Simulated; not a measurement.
A set of 12 reactions (redistribution), with CCSD(T)/CBS values in kJ/mol:

| reaction | ΔE |
| --- | --- |
| `[CH3][Ge]([OH])([OH])[OH]` + `F[SiH](F)[SiH3]` → `[CH3][Ge]([OH])([OH])[SiH3]` + `O[SiH](F)F` | -93.8 |
| `N[SiH2][SiH](O)S` + `C[BH][AlH2]` → `CB[SiH](O)S` + `N[SiH2][AlH2]` | -8.3 |
| `BN(C)[SiH2]N` + `[OH][InH][SH]` → `BN(C)[SiH3]` + `[NH2][In]([OH])[SH]` | 51.4 |
| `N[SiH](F)[SiH2]O` + `[CH3][Zr]([Cl])([Cl])[Cl]` → `C[SiH](F)[SiH2]O` + `[NH2][Zr]([Cl])([Cl])[Cl]` | -43.5 |
| `[OH][Ge][O][SiH3]` + `CO[SiH](Cl)SC` → `C[S][Ge][OH]` + `CO[SiH](Cl)O[SiH3]` | -60.8 |
| `F[CH2][InH][I]` + `OBCO` → `O[CH2][InH][I]` + `OBCF` | -0.6 |
| `CCB(N)N` + `O[Si]1(S)C[SiH2]1` → `CCB(N)S` + `N[Si]1(O)C[SiH2]1` | 25.1 |
| `C[SiH2][Se]C#N` + `[CH3][SbH][SH]` → `C[SiH2][SbH][SH]` + `C[Se]C#N` | 57.9 |
| `C[CH]([SiH3])[AlH][AlH2]` + `C[SiH2]F` → `C[SiH2][AlH][AlH2]` + `CC(F)[SiH3]` | 232.7 |
| `[OH][Zr]([OH])([OH])[F]` + `C#[C][GeH2][NH2]` → `C#[C][Zr]([OH])([OH])[OH]` + `[NH2][GeH2][F]` | 88.4 |
| `[OH][Zr]([OH])([OH])[F]` + `C#[C][Ge]([F])([F])[F]` → `C#[C][Zr]([OH])([OH])[F]` + `[OH][Ge]([F])([F])[F]` | 74.5 |
| `CC1=CC(C(F)(F)F)=[O+][Ga-]([CH3])([CH3])[O]1` + `[CH3][Ti]([F])([F])[F]` → `[CH3][Ga]([CH3])[F]` + `CC1=CC(C(F)(F)F)=[O+][Ti-]([CH3])([F])([F])[O]1` | 49.9 |

Calculated with an electronic-structure code (gas phase, PBE0-D4/def2-TZVP geometries, no zero-point term in ΔE). CCSD(T)/CBS is the MP2 limit (def2-TZVPP, def2-QZVPP) plus CCSD(T) − MP2 in def2-TZVPP, frozen cores. Functionals use def2-TZVPP. Elements past krypton have def2 core potentials. For Ga, Ge, I, In, Sb, Se, Ti, Zr outer-core shells are correlated without core-valence functions, which leaves a few kJ/mol of doubt a bond. Scalar relativity is left out up to krypton. One conformer a species, not always the lowest. Close contacts that the SMILES don't draw, and that count in the energies: S···B 2.13 Å in `CB[SiH](O)S`.

Task: Give the mean, mean absolute and largest difference (level minus CCSD(T)/CBS, kJ/mol) for: r2SCAN-D4, PBE0-D4, ωB97M-V, r2SCAN, PBE0, HF/def2-TZVPP, MP2/def2-TZVPP, CCSD/def2-TZVPP, CCSD(T)/def2-TZVPP, HF/def2-QZVPP, MP2/def2-QZVPP, SCS-MP2/def2-QZVPP, MP2/CBS(def2), CCSD/CBS(def2). (Estimate.)

Result: the program gave:
```csv
level,mean,mean absolute,largest
r2SCAN-D4,-0.8,5.0,-12.5
PBE0-D4,-1.1,6.8,-22.3
ωB97M-V,2.0,3.4,12.0
r2SCAN,-0.9,5.0,-13.5
PBE0,-1.3,7.0,-25.6
HF/def2-TZVPP,3.9,9.3,46.2
MP2/def2-TZVPP,1.4,5.2,17.8
CCSD/def2-TZVPP,1.0,3.2,11.7
CCSD(T)/def2-TZVPP,-0.3,3.2,10.2
HF/def2-QZVPP,4.1,9.3,47.0
MP2/def2-QZVPP,1.7,4.3,21.3
SCS-MP2/def2-QZVPP,1.9,2.9,13.0
MP2/CBS(def2),1.8,4.4,22.1
CCSD/CBS(def2),1.3,1.7,8.3
```

The largest T1 diagnostic in the set is 0.022, for `[CH3][Ti]([F])([F])[F]` (customary mark 0.02).

CCSD(T)/CBS is a level of theory with its own doubt, and the functionals carry their triple-zeta basis error, so these figures describe this set and don't rank the functionals.

Wall times of runs on species here (6 to 23 atoms): PBE0-D4/def2-TZVPP single point (47 runs), 1 to 17 s each on 2 to 11 threads, plus one NVIDIA H100 GPU for 5 of the runs; CCSD(T)/def2-QZVPP single point (3 runs), 3.9 to 15 s each on one NVIDIA H100 GPU, with 2 threads; B97M-V/def2-TZVPP single point (36 runs), 2.7 to 27 s each on 2 to 11 threads, plus one NVIDIA H100 GPU for 2 of the runs; MP2/def2-QZVPP single point (44 runs), 4.5 to 74 s each on 2 to 11 threads, plus one NVIDIA H100 GPU for 5 of the runs; PBE0-D4/def2-TZVP relaxation (47 runs), 6 s to 2.4 min each on 2 to 11 threads, plus one NVIDIA H100 GPU for 6 of the runs; PBE0-D4/def2-TZVP vibrational analysis (34 runs), 33 s to 11 min each on 2 to 4 threads. They ran on various AMD EPYC, Arm Neoverse and Intel Xeon processors (where recorded). Some hosts and some GPUs were shared with other jobs. The program was a development build.
